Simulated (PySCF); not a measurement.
# What went wrong, or what changed?

The sound run of Hg(NC)2 (singlet) uses PySCF 2.14.0, RKS B3LYP, Hg def2-SVP with ECP60, N def2-SVP, C def2-SVP; non-relativistic Hamiltonian with scalar-relativistic core potentials where named; density fitting; no spin-orbit coupling, grid (50, 194), threshold 1e-8 and 55 cycles at the relaxed geometry. This run, with dm0 from free metal ions and neutral atoms, differs:

```python
mol = gto.M(atom='''
Hg     0.00000    -0.00000     0.00000
N     -0.00000    -0.00000     1.97094
C      0.00000    -0.00000     3.15193
N      0.00000     0.00000    -1.97094
C     -0.00000     0.00000    -3.15193''',
    basis={'Hg': 'def2-SVP', 'N': 'def2-SVP', 'C': 'def2-SVP'},
    ecp={'Hg': 'def2-SVP'},
    charge=0, spin=0)
mf = dft.RKS(mol, xc='B3LYP')
mf.grids.atom_grid = (15, 26)
mf = mf.density_fit()  # fitting sets: Hg def2-universal-JKFIT, N def2-universal-JKFIT, C def2-universal-JKFIT
mf.conv_tol = 1e-08; mf.max_cycle = 55
mf.kernel(dm0)
mf.nuc_grad_method().kernel()
```

**Question.** What was changed, and how did it end?

**Answer.** The integration grid was changed. It converged in 10 cycles, 0.789 eV from the sound run, largest force component 2.50 eV/Å. These settings are unsound on purpose: the numbers aren't the compound's.
```
init E= -346.597136719671
cycle= 1 E= -337.429554730457  delta_E= 9.17  |g|= 2.18  |ddm|= 4.93
cycle= 2 E= -313.901227933005  delta_E= 23.5  |g|= 7.28  |ddm|= 7.42
cycle= 3 E= -338.769858172407  delta_E= -24.9  |g|= 0.944  |ddm|=  6.2
cycle= 4 E= -338.920063003704  delta_E= -0.15  |g|= 0.521  |ddm|=  1.5
cycle= 5 E= -338.936246952918  delta_E= -0.0162  |g|= 0.438  |ddm|= 0.629
...
cycle= 8 E= -338.979065100168  delta_E= -1.98e-05  |g|= 0.000433  |ddm|= 0.0123
cycle= 9 E= -338.97906515025  delta_E= -5.01e-08  |g|= 9.26e-05  |ddm|= 0.000823
cycle= 10 E= -338.979065152669  delta_E= -2.42e-09  |g|= 1.6e-05  |ddm|= 0.000156
Extra cycle  E= -338.979065152466  delta_E= 2.03e-10  |g|= 3.42e-05  |ddm|= 4.66e-05
converged SCF energy = -338.979065152466
```

Run from Python with OMP_NUM_THREADS=2; the lines above give its settings. Where DIIS fails, smearing, a level shift and second-order steps follow.
It took 1.2 s on 2 threads of Arm Neoverse V2 (shared host).
